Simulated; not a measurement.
Task: Species: the dubnium ion Db4+. Configuration: [Rn] 5f14 6d1 (the NIST ground configuration). Method: scalar-relativistic Kohn-Sham, r2SCAN, spin-unpolarised, spherical densities, finite nucleus; meta-GGA in the generalised Kohn-Sham scheme; Fermi nuclear charge, rms radius 5.96 fm (estimated from 0.836 A^(1/3) + 0.57 fm); computed with a radial shooting solver on a logarithmic mesh with Libxc functionals. Some entries of the table are withheld. Estimate them.

orbital  occ.  eigenvalue (hartree)  r(max) (bohr)
1s          2             -5947.338       0.006211
2s          2             -1176.481        0.03878
2p          6             -922.2539        0.03475
3s          2                   (1)         0.1111
3p          6                   (2)         0.1175
3d         10             -194.4502        0.09694
4s          2             -86.68197         0.2463
4p          6             -64.31607         0.2700
4d         10             -46.01758         0.2725
4f         14             -28.15229         0.2319
5s          2             -21.92525            (3)
5p          6             -14.69437         0.5610
5d         10              -8.25445            (4)
6s          2              -4.59845            (5)
6p          6              -2.82654          1.243
5f         14              -2.34182         0.7201
6d          1              -1.38420          1.657

Result: 
(1) 3s eigenvalue (hartree): -310.9750
(2) 3p eigenvalue (hartree): -242.2305
(3) 5s r(max) (bohr): 0.4975
(4) 5d r(max) (bohr): 0.6209
(5) 6s r(max) (bohr): 1.024

Cost: the run behind this took 0.11 s on one thread (processor not recorded).
